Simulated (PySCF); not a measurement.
Telling isomers of C7H9O2P apart by NMR

PySCF 2.14 calculation with GFN2-xTB structure and NMR shieldings at PBE0/pcSseg-1/GIAO; non-relativistic Hamiltonian, averaged over atoms made equivalent by symmetry, fast rotation or ring inversion, no solvent, one computed conformer.

δ = σ(ref) − σ, references computed at the same level: ¹H, ¹³C against TMS. Splittings of carbon signals by F and P are missing where no couplings were computed. Where no couplings were computed, multiplicities follow the n + 1 count of equivalent neighbours, and m marks all less simple cases (inequivalent or close neighbours, rings, F or P nearby). Shifts are as computed. Against solution values, carbons near 30 ppm lie about +3 ppm off and those near 130 ppm about +5 ppm. Of 1211 compounds with measured shifts, 218 miss one by over three times the rms of a fit or turn the order of signals round; such compounds aren't used in these exercises.

(1) Tabulate the signals of `C=CC1=C(C)[P@]1(=O)C(C)=O`, `C[C@@H]1C[P@@]1(=O)c1ccoc1`, `C=C[P@@](C)(=O)c1ccco1` and their relative energies.

(2) What is the quickest way to tell C=CC1=C(C)[P@]1(=O)C(C)=O from C=C[P@@](C)(=O)c1ccco1?

(3) What is the quickest way to tell C=CC1=C(C)[P@]1(=O)C(C)=O from C[C@@H]1C[P@@]1(=O)c1ccoc1?

(4) What is the quickest way to tell C[C@@H]1C[P@@]1(=O)c1ccoc1 from C=C[P@@](C)(=O)c1ccco1?

Results:

(1) 
```json
{"SMILES": "C=CC1=C(C)[P@]1(=O)C(C)=O", "carbon types": "3×C 1×CH 1×CH2 2×CH3", "δC": "219.7, 161.2, 156.3, 137.1, 128.5, 39.7, 15.4", "δH": "6.86 (m, 1H), 6.05 (m, 1H), 5.93 (m, 1H), 3.09 (m, 3H), 2.42 (m, 3H)", "E rel. (kcal/mol)": "33.8"}
{"SMILES": "C[C@@H]1C[P@@]1(=O)c1ccoc1", "carbon types": "1×C 4×CH 1×CH2 1×CH3", "δC": "158.4, 149.5, 122.6, 114.6, 23.5, 21.5, 14.6", "δH": "8.08 (m, 1H), 7.61 (m, 1H), 6.19 (m, 1H), 1.67 (m, 3H), 1.51 (m, 1H), 1.38 (m, 1H), 1.29 (m, 1H)", "E rel. (kcal/mol)": "11.5"}
{"SMILES": "C=C[P@@](C)(=O)c1ccco1", "carbon types": "1×C 4×CH 1×CH2 1×CH3", "δC": "156.5, 151.6, 142.2, 140.8, 127.5, 118.0, 21.5", "δH": "7.69 (m, 1H), 7.48 (m, 1H), 6.84 (m, 1H), 6.75 (m, 1H), 6.56 (m, 1H), 6.51 (m, 1H), 1.56 (m, 3H)", "E rel. (kcal/mol)": "0.0"}
```

Energies are electronic energies at PBE0/pcSseg-1 on these geometries, without zero-point or thermal terms, each for the one conformer computed, which needn't be the lowest.

(2) Both give the same number of carbon signals, but DEPT or the intensities differ. The first has a carbonyl carbon (C) at 219.7 ppm, the second an aromatic CH next to the ring oxygen at 151.6 ppm. Their most deshielded carbons lie at 219.7 and 156.5 ppm. In the proton spectra the most deshielded non-exchanging signals are 6.86 (m, 1H) and 7.69 (m, 1H).

(3) Both give the same number of carbon signals, but DEPT or the intensities differ. The first has a carbonyl carbon (C) at 219.7 ppm, the second a three-membered-ring carbon (CH) at 23.5 ppm. Their most deshielded carbons lie at 219.7 and 158.4 ppm. In the proton spectra the most deshielded non-exchanging signals are 6.86 (m, 1H) and 8.08 (m, 1H).

(4) Both give the same number of carbon signals, with the same numbers of each carbon type, so the positions decide. The first has a three-membered-ring carbon (CH) at 23.5 ppm, the second a terminal =CH2 carbon at 140.8 ppm. Their most deshielded carbons lie at 158.4 and 156.5 ppm.

Cost: 3 timed runs behind this (PBE0/pcSseg-1 NMR shielding; inputs of 19 atoms) took 48 s to 2.1 min of wall time each, on one thread of Arm Neoverse V1 (where recorded). Some hosts were shared, so the times are rough.
